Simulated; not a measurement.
Reactions of `C=COBO`.

Gas-phase electronic energies from the program, PBE0-D4/def2-TZVP geometries. CCSD(T)/CBS is the MP2 limit (def2-TZVPP, def2-QZVPP) plus CCSD(T) − MP2 in def2-TZVPP, frozen cores. This one scheme is used for every species, atoms too. DFT in def2-TZVPP. Open shells (•) are unrestricted, without spin–orbit coupling. Spin–orbit coupling would lower the free atoms: a little for B, C, O. For Ge outer-core shells are correlated without core-valence functions, so the limit isn't a true one: a few kJ/mol of doubt a bond, and 10 to 20 or more in all where bonds break to atoms. Scalar relativity is left out up to krypton. Each species was taken in one conformer, which may not be the lowest.

```json
{"reaction": "`C=COBO` → `CC1OB1O`", "r2SCAN-D4 (eV)": "0.36", "MP2/CBS(def2) (eV)": "0.36", "ωB97M-V (eV)": "0.41", "CCSD(T)/CBS(def2) (eV)": "0.46"}
{"reaction": "`C=COBO` → `BOC1CO1`", "r2SCAN-D4 (eV)": "2.54", "MP2/CBS(def2) (eV)": "2.62", "ωB97M-V (eV)": "2.55", "CCSD(T)/CBS(def2) (eV)": "2.63"}
{"reaction": "`C=COBO` → `OC1(O)BC1`", "r2SCAN-D4 (eV)": "3.86", "MP2/CBS(def2) (eV)": "3.98", "ωB97M-V (eV)": "3.88", "CCSD(T)/CBS(def2) (eV)": "3.99"}
{"reaction": "`C=COBO` + CH₄ → `C=COBC` + H₂O", "r2SCAN-D4 (eV)": "1.45", "MP2/CBS(def2) (eV)": "1.36", "ωB97M-V (eV)": "1.42", "CCSD(T)/CBS(def2) (eV)": "1.36"}
{"reaction": "`C=COBO` + `[CH3][Al]([F])[SiH2]F` → `[CH3][Al]([F])[BH]O` + `C=CO[SiH2]F`", "r2SCAN-D4 (eV)": "0.60", "MP2/CBS(def2) (eV)": "0.47", "ωB97M-V (eV)": "0.50", "CCSD(T)/CBS(def2) (eV)": "0.50"}
{"reaction": "`C=COBO` + `[BH2][GeH]([CH3])[OH]` → `[CH3][GeH]([OH])[BH]O` + `BOC=C`", "r2SCAN-D4 (eV)": "-0.12", "MP2/CBS(def2) (eV)": "-0.13", "ωB97M-V (eV)": "-0.13", "CCSD(T)/CBS(def2) (eV)": "-0.13"}
{"reaction": "`C=COBO` + `C[SiH2][SiH2]Cl` → `BOC=C` + `C[SiH2][SiH](O)Cl`", "r2SCAN-D4 (eV)": "0.35", "MP2/CBS(def2) (eV)": "0.26", "ωB97M-V (eV)": "0.32", "CCSD(T)/CBS(def2) (eV)": "0.29"}
{"reaction": "`C=COBO` → `BOC(C)=O`", "r2SCAN-D4 (eV)": "0.82", "MP2/CBS(def2) (eV)": "0.92", "ωB97M-V (eV)": "0.85", "CCSD(T)/CBS(def2) (eV)": "0.92"}
{"reaction": "`C=COBO` → B• + 2 C• + 5 H• + 2 O•", "r2SCAN-D4 (eV)": "44.42", "MP2/CBS(def2) (eV)": "45.23", "ωB97M-V (eV)": "44.35", "CCSD(T)/CBS(def2) (eV)": "44.11"}
{"reaction": "`C=COBO` + `FBF` → `C=CB(F)F` + `OBO`", "r2SCAN-D4 (eV)": "-0.97", "MP2/CBS(def2) (eV)": "-1.01", "ωB97M-V (eV)": "-0.97", "CCSD(T)/CBS(def2) (eV)": "-1.00"}
```

Largest T1 diagnostic: 0.015, for `BOC(C)=O`.

Wall-clock times of runs on species here (3 to 12 atoms): PBE0-D4/def2-TZVPP single point (19 runs), 0.2 to 8.5 s each on 2 to 4 threads; wB97M-V/def2-TZVPP single point (19 runs), 0.55 to 27 s each on 2 to 4 threads; B97M-V/def2-TZVPP single point (13 runs), 0.55 to 17 s each on 2 to 4 threads; CCSD(T)/def2-QZVPP single point (5 runs), 1.4 to 46 s each on 2 threads, plus one NVIDIA H100 GPU for 2 of the runs; PBE0-D4/def2-TZVP relaxation (19 runs), 0.8 s to 1.7 min each on 2 to 4 threads; PBE0-D4/def2-TZVP vibrational analysis (13 runs), 0.8 s to 7.8 min each on 2 to 4 threads. They ran on various AMD EPYC, Arm Neoverse and Intel Xeon processors (where recorded). Some hosts and some GPUs were shared, so the times are rough. The program was a development build.
